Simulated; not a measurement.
Reactions of zirconium tetrachloride (`[Cl][Zr]([Cl])([Cl])[Cl]`).

Isolated molecules relaxed with PBE0-D4/def2-TZVP; ΔE leaves out vibrations. CCSD(T)/CBS is the MP2 limit (def2-TZVPP, def2-QZVPP) plus CCSD(T) − MP2 in def2-TZVPP, frozen cores. This one scheme is used for every species. DFT in def2-TZVPP. B3LYP here is the variant with VWN-RPA as its local correlation; programs differ in this. def2 core potentials past Kr. For Br, Sn, Zr outer-core shells are correlated without core-valence functions, which leaves a few kJ/mol of doubt a bond. Scalar relativity is left out up to krypton. One conformer a species, not always the lowest.

| reaction | B3LYP-D4 (kJ/mol) | CCSD(T)/CBS(def2) (kJ/mol) |
| --- | --- | --- |
| zirconium tetrachloride + `C[NH][SnH2][SiH3]` → `C[NH][Zr]([Cl])([Cl])[Cl]` + `[SiH3][SnH2][Cl]` | -35 | -31 |
| zirconium tetrachloride + `CNB(C)C` → `C[NH][Zr]([Cl])([Cl])[Cl]` + `CB(C)Cl` | 111 | 109 |
| zirconium tetrachloride + H₂O → `[OH][Zr]([Cl])([Cl])[Cl]` + HCl | 18 | 22 |
| zirconium tetrachloride + HBr → `[Cl][Zr]([Cl])([Cl])[Br]` + HCl | 1 | -4 |
| zirconium tetrachloride + `O[SiH](F)F` → `[OH][Zr]([Cl])([Cl])[Cl]` + `F[SiH](F)Cl` | 38 | 39 |
| zirconium tetrachloride + `C#[C][Al]([OH])[OH]` → `C#[C][Zr]([Cl])([Cl])[Cl]` + `[OH][Al]([OH])[Cl]` | 36 | 36 |
| zirconium tetrachloride + `C#CCCF` → `C#[C][Zr]([Cl])([Cl])[Cl]` + `FCCCl` | 174 | 171 |
| zirconium tetrachloride + `[SiH]Br` → `[Cl][Zr]([Cl])([Cl])[Br]` + `[SiH]Cl` | 3 | 0 |
| zirconium tetrachloride + `C=C=C(C)C` → `[CH3][Zr]([Cl])([Cl])[Cl]` + `C=C=C(C)Cl` | 221 | 222 |
| zirconium tetrachloride + NH₃ → `[NH2][Zr]([Cl])([Cl])[Cl]` + HCl | 86 | 87 |

Largest T1 diagnostic: 0.016, for `C#[C][Zr]([Cl])([Cl])[Cl]`.

Wall times of runs on species here (2 to 15 atoms): PBE0-D4/def2-TZVPP single point (25 runs), 0.2 to 17 s each on 2 to 4 threads, plus one NVIDIA H100 GPU for one of the runs; PBE0-D4/def2-TZVP vibrational analysis (23 runs), 0.8 s to 5.7 min each on 2 to 4 threads, plus one NVIDIA H100 GPU for one of the runs. They ran on various AMD EPYC, Arm Neoverse and Intel Xeon processors (where recorded). Some hosts and some GPUs were shared, and the program was a development build.
